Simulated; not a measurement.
Reactions of `[CH3][AlH][Cl]`.

Program: an electronic-structure code. Geometries: PBE0-D4/def2-TZVP. ΔE: electronic, gas phase. CCSD(T)/CBS adds triple-zeta CCSD(T) − MP2 to the extrapolated MP2 energy (def2 sets, frozen cores). This one scheme is used for every species, atoms too. Open shells (•) are unrestricted, without spin–orbit coupling. Spin–orbit coupling would lower the free atoms: a little for Al, C, Cl. def2 core potentials past Kr. For Sb outer-core shells are correlated without core-valence functions, so the limit isn't a true one: a few kJ/mol of doubt a bond, and 10 to 20 or more in all where bonds break to atoms. One conformer a species, not always the lowest. Close contacts that the SMILES don't draw, and that count in the energies: H···Si 1.63 Å in `O[SiH]1C[SiH2]1`; H···Al 1.99 Å in `B[NH][AlH][Cl]`.

(1) Order these by ΔE at CCSD(T)/CBS, lowest first. (Best estimate.)
A. `[CH3][AlH][Cl]` → `[AlH2][Cl]` + `[CH2]` (triplet)
B. `[CH3][AlH][Cl]` + `CCF` → `CC(C)F` + `[AlH2][Cl]`
C. `[CH3][AlH][Cl]` + `O[SiH2][SiH3]` → `[CH3][AlH][O][SiH2][SiH3]` + HCl
D. `[CH3][AlH][Cl]` → Al• + C• + Cl• + 4 H•
E. `[CH3][AlH][Cl]` + `N=C=O` → `O=C=[N][AlH][Cl]` + CH₄
F. `[CH3][AlH][Cl]` + `O[Si]1(S)C[SiH2]1` → `[CH3][Al]([SH])[Cl]` + `O[SiH]1C[SiH2]1`
G. `[CH3][AlH][Cl]` + `BN` → `B[NH][AlH][Cl]` + CH₄
H. `[CH3][AlH][Cl]` + `[BH2][AlH][SbH2]` → `[BH2][AlH][AlH][CH3]` + `[Cl][SbH2]`

Largest T1 diagnostic: 0.018, for Al•.

Results:

(1) E (-148.3 kJ/mol), G (-78.3 kJ/mol), F (-30.5 kJ/mol), C (+3.6 kJ/mol), B (+29.9 kJ/mol), H (+182.7 kJ/mol), A (+484.2 kJ/mol), D (+2321.9 kJ/mol).

Wall times of runs on species here (2 to 14 atoms): PBE0-D4/def2-TZVP relaxation (19 runs), 0.65 s to 2.3 min each; PBE0-D4/def2-TZVP vibrational analysis (18 runs), 1.5 s to 3.4 min each. They ran on 2 to 4 threads of various AMD EPYC, Arm Neoverse and Intel Xeon processors (where recorded). Some hosts were shared, so the times are rough. The program was a development build.
